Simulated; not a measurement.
Results of a calculation; reference values are marked as such.
Kinetic energies: the exact non-interacting value of the Kohn-Sham orbitals and orbital-free approximations, as 100 (|E| - |E exact|)/|E exact|, negative where the magnitude is too small. Species: Mo [Kr] 4d5 5s1; Li [He] 2s1; Ge3+ [Ar] 3d10 4s1. Code: a radial shooting solver on a logarithmic mesh with Libxc functionals. Model: non-relativistic Kohn-Sham, exchange-only PBE, spin-polarised, spherical densities, point nucleus. Every spin shell is full or empty, so the densities are truly spherical. Functionals are evaluated on that one density, not self-consistently.

[
 {"functional": "exact (hartree)", "Mo": "3975.05", "Li": "7.41138", "Ge3+": "2073.12"},
 {"functional": "Thomas-Fermi", "Mo": "-5.57", "Li": "-10.35", "Ge3+": "-6.18"},
 {"functional": "von Weizsacker", "Mo": "-55.96", "Li": "-2.73", "Ge3+": "-51.66"},
 {"functional": "TF + vW", "Mo": "+38.47", "Li": "+86.92", "Ge3+": "+42.16"},
 {"functional": "APBEK", "Mo": "+0.14", "Li": "+0.20", "Ge3+": "+0.03"},
 {"functional": "revAPBEK", "Mo": "+0.34", "Li": "+1.06", "Ge3+": "+0.26"},
 {"functional": "Thakkar", "Mo": "-0.50", "Li": "+0.52", "Ge3+": "-0.52"},
 {"functional": "Pearson", "Mo": "-0.97", "Li": "-4.17", "Ge3+": "-1.22"},
 {"functional": "Ernzerhof", "Mo": "-0.37", "Li": "+3.24", "Ge3+": "-0.43"}
]

Cost: 3 timed runs behind this needed 0.13 to 0.29 s of wall time each, on one thread of Arm Neoverse N1. The hosts were shared with other jobs, which can slow a run.
